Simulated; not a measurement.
Ac79+, configuration [Ne].

All-electron calculation, non-relativistic Kohn-Sham, LDA (Slater exchange, Perdew-Wang correlation), spin-polarised, spherical densities, point nucleus; relativity is left out, which matters for an element this heavy. Program: a radial shooting solver on a logarithmic mesh with Libxc functionals.

Energy parts (hartree):
part                       energy
total                 -15066.2939
kinetic                15065.1093
electron-nucleus      -30891.2237
Hartree                  899.5113
exchange-correlation    -139.6908

Orbitals (lengths in bohr, moments of r in powers of bohr; r(max) is where P^2 peaks; r(90%) holds 90 % of the orbital's charge):
| orbital | occ. | eigenvalue (hartree) | r(max) | <r^2> | <1/r> | r(90%) |
|---|---|---|---|---|---|---|
| 1s | 2 | -3725.066 | 0.01129 | 0.0003855 | 88.45 | 0.0302 |
| 2s | 2 | -857.0857 | 0.06062 | 0.005742 | 21.29 | 0.107 |
| 2p | 6 | -841.4414 | 0.04686 | 0.004202 | 21.27 | 0.0948 |

The highest occupied level is 2p at -22897 eV. Virial ratio -V/T = 2.00008.

Time and hardware: the calculation behind this took 0.05 s (wall time) on one thread (processor not recorded).
